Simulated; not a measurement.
A nudged elastic band was laid between two geometries of CH$_{7}$NSi$_{2}$ (11 atoms, charge 0, multiplicity 1).

All numbers below come from RKS PBE-D4/def2-SVP.

| Property | Result |
| --- | --- |
| movable images | 7 |
| climbing image | yes |
| spring | 5.0 eV/Å² |
| optimiser | quadratic models (default) |
| start path | through a guess of the saddle point |
| force threshold | 0.03 eV/Å |
| iteration limit | 60 |
| end points | relaxed |

Image 0:

```xyz
11
Properties=species:S:1:pos:R:3
C -1.091 -0.101 -0.510
Si -0.353 -0.301 1.239
N 1.230 0.088 0.570
Si 0.678 0.321 -1.088
H -1.830 0.718 -0.618
H -1.514 -1.028 -0.945
H -0.471 -1.683 1.836
H -0.869 0.675 2.269
H 2.153 0.164 0.999
H 1.273 -0.630 -2.099
H 0.860 1.719 -1.631
```

Image 8:

```xyz
11
Properties=species:S:1:pos:R:3
C -1.251 -0.219 -0.629
Si -0.278 -0.156 0.939
N 1.352 -0.231 0.065
Si 0.350 0.402 -1.682
H -2.117 0.471 -0.675
H -1.583 -1.234 -0.927
H -0.320 -1.283 1.949
H -0.279 1.158 1.660
H 1.762 -1.167 -0.051
H 2.102 0.395 0.388
H 0.327 1.806 -1.016
```

(1) Which bonds break or form, and what moves?

(2) Give the energies along the band, and the barrier.

(3) What is the geometry of the highest image?

The band took 50 iterations and about 17 core-minutes.

## Answers

(1) Bonds broken: Si4–H10. Bonds formed: N3–H10.

(2) The forces met the threshold. The highest image is number 5 of 0 to 8, 62.2 kcal/mol above the first end and 34.9 kcal/mol above the last; the last end lies 27.3 kcal/mol above the first. The profile has 2 maxima (images 5, 7) with wells between them (image 6): this band takes more than one step, which may be the mechanism or a detour left from its start path. A vibrational analysis at the climbing image gives one clearly imaginary mode, 1365i cm⁻¹: a first-order saddle point. The orbitals stay closed-shell, which can raise the energy where a bond breaks towards radicals; this wasn't checked here.

```tsv
image	path coordinate (Å)	energy (kcal/mol)	Si4–H10 (Å)	N3–H10 (Å)
0	0.00	0.0	1.51	2.76
1	0.34	0.9	1.51	2.67
2	0.69	7.4	1.50	2.44
3	1.03	23.4	1.49	2.13
4	1.37	48.0	1.51	1.78
5	1.71	62.2	1.61	1.43
6	4.29	38.5	2.73	1.03
7	6.87	47.1	3.33	1.02
8	9.45	27.3	2.71	1.03
```

(3) 
```xyz
11
Properties=species:S:1:pos:R:3
C -1.161 -0.049 -0.558
Si -0.287 -0.349 1.098
N 1.295 -0.086 0.343
Si 0.515 0.359 -1.443
H -1.853 0.816 -0.534
H -1.700 -0.921 -0.977
H -0.475 -1.717 1.704
H -0.585 0.671 2.173
H 2.223 0.126 0.722
H 1.501 -0.778 -0.886
H 0.595 1.871 -1.623
```

The run took 8.6 min on 2 threads of Arm Neoverse V2 (shared host), peak memory 0.14 GiB.
